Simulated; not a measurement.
Breaking the Pb1–H2 bond in BrHPb (SMILES [Br][PbH]) (multiplicity 1 held, fragments rigid). Energies count from the point at 1.861 Å.
Geometry at that point (charge 0, multiplicity 1):
```xyz
3

Pb    -0.444    -0.366     0.531
H     -1.641    -0.965    -0.761
Br     1.086     0.885    -1.223
```

Restricted levels (R-, RO-) in cc, def2 and unpolarised 6-31G sets keep to the state of the molecule at rest. Unrestricted levels (U-) break spin symmetry where that is lower. Active spaces are followed from a long bond inwards. Curves can end on different states.

Correlated levels freeze the cores. Filled d and f shells under p-block atoms count as core.

The values were computed with an electronic-structure code. Values without a source in brackets are computed. In def2 rows elements past Kr take small-core potentials, without spin–orbit coupling.

| level | energy at R = 5.954 Å (kcal/mol) |
|---|---|
| R-HF/def2-SVP | 130.93 |
| U-HF/def2-SVP | 37.43 |
| U-SCS-MP2/def2-SVP | … |
| U-CCSD(T)/def2-SVP | 54.47 |
| R-CCSDT/def2-SVP | 55.15 |
| CASSCF(2,2)/def2-SVP | … |
| FIC-NEVPT4(SD) on CASSCF(2,2)/def2-SVP | 54.32 |
| FIC-MRCISD on CASSCF(2,2)/def2-SVP | 54.53 |
| FIC-MRCISD+Q on CASSCF(2,2)/def2-SVP | 54.89 |

### Question
Complete the blanks.

### Answer

- U-SCS-MP2/def2-SVP, energy at R = 5.954 Å (kcal/mol): 52.89
- CASSCF(2,2)/def2-SVP, energy at R = 5.954 Å (kcal/mol): 50.28

Doubts at one or more of the structures used: a restricted determinant that unrestricted orbitals would lower (R-HF/def2-SVP, R-CCSDT/def2-SVP); a spin-contaminated determinant (U-HF/def2-SVP, U-SCS-MP2/def2-SVP, U-CCSD(T)/def2-SVP); other coupled-cluster roots lie near (R-CCSDT/def2-SVP); T1 above 0.05 (R-CCSDT/def2-SVP).
